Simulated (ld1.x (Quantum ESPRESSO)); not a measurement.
**Building the PAW potential for Ac (Wu–Cohen, scalar-relativistic).**

Input for ld1.x (Quantum ESPRESSO) 7.5:

```
&input
   title='Ac', zed=89., rel=1, dft='WC', iswitch=3,
   config='[Rn] 5f-2 6d1 7s2 7p0',
   nld=4, rlderiv=4.65, eminld=-5.0, emaxld=5.0, deld=0.02
 /
 &inputp
   pseudotype=3, lpaw=.true., tm=.true., lloc=-1, rcloc=3.35,
   nlcc=.true., new_core_ps=.true.,
   which_augfun='BESSEL', rmatch_augfun=1.60,
   file_pseudopw='Ac.UPF', file_wfcaegen='ae.wfc', file_wfcncgen='nc.wfc', file_beta='beta', file_chi='chi', file_wfcusgen='us.wfc'
 /
8
6S  1  0   2.00   0.00  2.10  2.55  0.0
7S  2  0   2.00   0.00  2.10  2.55  0.0
6P  2  1   6.00   0.00  2.65  3.55  0.0
7P  3  1   0.00   0.00  2.65  3.55  0.0
6D  3  2   1.00   0.00  3.30  4.30  0.0
6D  3  2   0.00   1.00  3.30  4.30  0.0
5F  4  3  -2.00   0.35  2.80  3.80  0.0
5F  4  3  -2.00   1.35  2.80  3.80  0.0
 &test
   configts(1)='6s2 6p6 6d1 7s2 7p0'
 /
```

Command:

```bash
ld1.x < Ac.in > Ac.out
```

The program printed (shortened: banner, matrices, multipoles, cross overlaps and the repeated all-electron block are left out):

```
Program LD1 v.7.5
     --------------------------- All-electron run ----------------------------

     Ac
     scalar relativistic calculation

     atomic number is 89.00
     dft =WC   lsd =0 sic =0 latt =0  beta=0.20 tr2=1.0E-14
     Exchange-correlation= WC
                           (   1   4  11   4   0   0   0)
     mesh =1289 r(mesh) = 100.62127 a.u. xmin = -7.00 dx = 0.01250
     1 Ry =  13.60569312 eV, c = 137.03599908

     n l     nl                  e(Ry)          e(Ha)          e(eV)
     1 0     1S 1( 2.00)     -7872.9021     -3936.4510   -107116.2898
     2 0     2S 1( 2.00)     -1453.3633      -726.6816    -19774.0145
     2 1     2P 1( 6.00)     -1219.9756      -609.9878    -16598.6136
     3 0     3S 1( 2.00)      -362.4091      -181.2046     -4930.8276
     3 1     3P 1( 6.00)      -297.0829      -148.5414     -4042.0186
     4 0     4S 1( 2.00)       -90.0341       -45.0170     -1224.9762
     4 1     4P 1( 6.00)       -68.6772       -34.3386      -934.4014
     3 2     3D 1(10.00)      -237.6293      -118.8146     -3233.1107
     5 0     5S 1( 2.00)       -19.3126        -9.6563      -262.7613
     5 1     5P 1( 6.00)       -12.8675        -6.4337      -175.0706
     4 2     4D 1(10.00)       -46.2430       -23.1215      -629.1679
     6 0     6S 1( 2.00)        -2.9854        -1.4927       -40.6178
     5 2     5D 1(10.00)        -5.8852        -2.9426       -80.0728
     4 3     4F 1(14.00)       -22.1062       -11.0531      -300.7702
     6 1     6P 1( 6.00)        -1.4785        -0.7392       -20.1155
     6 2     6D 1( 1.00)        -0.1667        -0.0833        -2.2676
     7 0     7S 1( 2.00)        -0.2925        -0.1462        -3.9795
     7 1     7P 1( 0.00)        -0.0841        -0.0420        -1.1442

     final scf error:  4.8E-15 reached in  31 iterations

     Etot =  -51404.660589 Ry,  -25702.330295 Ha, -699396.037072 eV

     Ekin =   59728.975668 Ry,   29864.487834 Ha,  812654.113491 eV
     Encl = -129518.820500 Ry,  -64759.410250 Ha,-1762193.325375 eV
     Eh   =   19271.680755 Ry,    9635.840378 Ha,  262204.574317 eV
     Exc  =    -886.496513 Ry,    -443.248256 Ha,  -12061.399505 eV

     normalization and overlap integrals

     s(1S/1S) =  1.000000  <r> =   0.0143  <r2> =    0.0003  r(max) =   0.0086
     s(2S/2S) =  1.000000  <r> =   0.0602  <r2> =    0.0043  r(max) =   0.0510
     s(2P/2P) =  1.000000  <r> =   0.0556  <r2> =    0.0038  r(max) =   0.0428
     s(3S/3S) =  1.000000  <r> =   0.1552  <r2> =    0.0276  r(max) =   0.1439
     s(3P/3P) =  1.000000  <r> =   0.1588  <r2> =    0.0293  r(max) =   0.1457
     s(4S/4S) =  1.000000  <r> =   0.3377  <r2> =    0.1286  r(max) =   0.3203
     s(4P/4P) =  1.000000  <r> =   0.3625  <r2> =    0.1492  r(max) =   0.3409
     s(3D/3D) =  1.000000  <r> =   0.1442  <r2> =    0.0243  r(max) =   0.1193
     s(5S/5S) =  1.000000  <r> =   0.7138  <r2> =    0.5694  r(max) =   0.6696
     s(5P/5P) =  1.000000  <r> =   0.8046  <r2> =    0.7266  r(max) =   0.7493
     s(4D/4D) =  1.000000  <r> =   0.3774  <r2> =    0.1639  r(max) =   0.3452
     s(6S/6S) =  1.000000  <r> =   1.5984  <r2> =    2.8544  r(max) =   1.4533
     s(5D/5D) =  1.000000  <r> =   0.9609  <r2> =    1.0500  r(max) =   0.8597
     s(4F/4F) =  1.000000  <r> =   0.3788  <r2> =    0.1688  r(max) =   0.3009
     s(6P/6P) =  1.000000  <r> =   1.9762  <r2> =    4.3995  r(max) =   1.7531
     s(6D/6D) =  1.000000  <r> =   3.5386  <r2> =   14.9128  r(max) =   2.6482
     s(7S/7S) =  1.000000  <r> =   4.3024  <r2> =   20.8543  r(max) =   3.7579
     s(7P/7P) =  1.000000  <r> =   6.2624  <r2> =   45.0149  r(max) =   5.1365

     ------------------------ End of All-electron run ------------------------

     --------------------- Generating PAW atomic setup --------------------

      Generating local potential from pseudized AE potential:
      Matching radius rcloc =   3.3500

      Local pseudo, rcloc= 3.358 Estimated cut-off energy=     2.18 Ry

      Computing core charge for nlcc:

       r > 1.30 : true rho core
      Core charge pseudized with two Bessel functions
      Integrated core pseudo-charge :  24.29
      Wfc-us  6S rcutus= 2.551  Estimated cut-off energy=     8.58 Ry
      Wfc-us  7S rcutus= 2.551  Estimated cut-off energy=    17.19 Ry
      Wfc-us  6P rcutus= 3.530  Estimated cut-off energy=     7.06 Ry
      Wfc-us  7P rcutus= 3.530  Estimated cut-off energy=    13.21 Ry
      Wfc-us  6D rcutus= 4.312  Estimated cut-off energy=     6.25 Ry
      Wfc-us  6D rcutus= 4.312  Estimated cut-off energy=     5.68 Ry
      Wfc-us  5F rcutus= 3.805  Estimated cut-off energy=    19.04 Ry
      Wfc-us  5F rcutus= 3.805  Estimated cut-off energy=    10.96 Ry

     Required augmentation: BESSEL   radius:    1.600000
     Suggested rho cutoff for augmentation:  59.93 Ry

     Estimated PAW energy = -934.339158 Ryd

     ------------------- End of pseudopotential generation -------------------

     Computing logarithmic derivative in   4.67689
     Computing logarithmic derivative in   4.67689
     Computing the partial wave expansion
     R is outside the sphere for l=    0 j= 0.00
     R is outside the sphere for l=    0 j= 0.00
     R is outside the sphere for l=    1 j= 0.00
     R is outside the sphere for l=    1 j= 0.00
     R is outside the sphere for l=    2 j= 0.00
     R is outside the sphere for l=    2 j= 0.00
     R is outside the sphere for l=    3 j= 0.00
     R is outside the sphere for l=    3 j= 0.00

     ---------------------- Testing the pseudopotential ----------------------

     Ac
     scalar relativistic calculation

     atomic number is 89.00   valence charge is 11.00
     dft = SLA  PW   WCX  PBC   lsd =0 sic =0 latt =0  beta=0.20 tr2=1.0E-14
     mesh =1289 r(mesh) = 100.62127 xmin = -7.00 dx = 0.01250

     n l     nl             e AE (Ry)        e PS (Ry)    De AE-PS (Ry)
     1 0     6S   1( 2.00)       -2.98535       -2.98528       -0.00007
     2 1     6P   1( 6.00)       -1.47847       -1.47839       -0.00007
     3 2     6D   1( 1.00)       -0.16667       -0.16664       -0.00003
     2 0     7S   1( 2.00)       -0.29249       -0.29249       -0.00001
     3 1     7P   1( 0.00)       -0.08410       -0.08411        0.00002

     eps = 1.2E-15  iter = 13

     Etot =  -51404.660589 Ry,  -25702.330295 Ha, -699396.037072 eV
     Etotps =  -934.339158 Ry,    -467.169579 Ha,  -12712.331861 eV

     Ekin =     122.494398 Ry,      61.247199 Ha,    1666.621189 eV
     Encl =    -216.342727 Ry,    -108.171363 Ha,   -2943.492753 eV
     Ehrt =      46.006008 Ry,      23.003004 Ha,     625.943629 eV
     Ecxc =    -886.496838 Ry,    -443.248419 Ha,  -12061.403926 eV
     (Ecc =     -59.788352 Ry,     -29.894176 Ha,    -813.461973 eV)

     ---------------------- End of pseudopotential test ----------------------
```

The ghost test of this file was not conclusive. Its overlap operator is not positive definite in a basis up to 400 Ry (lowest eigenvalue s -11.31, p -2.68), so the file is unfit for use: the generalised eigenproblem breaks down once the basis is large enough, and its test numbers describe a broken file.

Generation and configuration tests took about 2 s on one core of a shared server CPU.
